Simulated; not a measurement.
# Which isomer of GaH2OSi gives these data?

These gas-phase data were calculated for one isomer of GaH2OSi at PBE-D3(BJ)/def2-SVP (harmonic, unscaled wavenumbers; equilibrium rotational constants with average atomic masses):

| Quantity | Value |
| --- | --- |
| rotational constants | 165.4, 2.472, 2.452 GHz |
| all wavenumbers above 1500 cm⁻¹ | 3717, 1887 |

Candidates:

(1) `[OH][Ga][SiH]`, a doublet
(2) `[SiH2][O][Ga]`, a doublet

Assign the data to one candidate and say why.

Candidate (1). The band at 3717 cm⁻¹ lies where the O–H stretch is expected; (2) has no mode between 3300 and 4000 cm⁻¹.

The same quantities for all candidates:

|  | rotational constants (GHz) | wavenumbers above 1500 cm⁻¹ | E above the lowest, PBE-D3(BJ)/def2-SVP (kcal/mol) |
| --- | --- | --- | --- |
| (1) | 165.4, 2.472, 2.452 | 3717, 1887 | 30.3 |
| (2) | 128, 1.851, 1.837 | 2101, 2064 | 0.0 |

Harmonic stretches to hydrogen usually lie a few per cent above observed fundamentals. Each candidate is one conformer. Open shells are spin-unrestricted. Programs: an electronic-structure code.

Time and hardware: 4 timed runs behind this (inputs of 5 atoms) took 11 to 38 s of wall time each, on one thread of Intel Xeon 6975P-C (Granite Rapids). Launch command: `dft run input.yaml --threads 1 --pin off --max-ram 2610MiB --events-out events.jsonl --progress --plain --runs-dir runs`. The hosts were shared, and the program was a development build.
